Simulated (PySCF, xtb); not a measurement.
B(F)2(OMe) (CH₃BF₂O), SMILES COB(F)F.

Coordinates come from a B3LYP-D3(BJ)/def2-SVP optimisation. Other conformers were not sampled.

Level of theory: PySCF with C-PCM-M06-2X/def2-SVP.

The values are the electrostatic part of the solvation free energy, E(continuum) − E(gas) at the gas-phase geometry, in a cavity of scaled van der Waals radii (PySCF's table); cavitation and dispersion terms are not included. In vacuum the orbital gap is 13.29 eV. The dipole moment in vacuum is 2.45 D.

| solvent | ε | ΔG(elec) (kcal/mol) | dipole (D) | gap (eV) |
|---|---|---|---|---|
| water | 78.36 | -3.2 | 2.83 | 13.26 |
| cyclohexanone | 15.62 | -3.0 | 2.81 | 13.26 |
| 1-octanol | 9.86 | -2.9 | 2.79 | 13.27 |

For comparison, GFN2-xTB/ALPB(water) (xtb, at the GFN2-xTB geometry, all terms of that model) gives -2.9 kcal/mol.
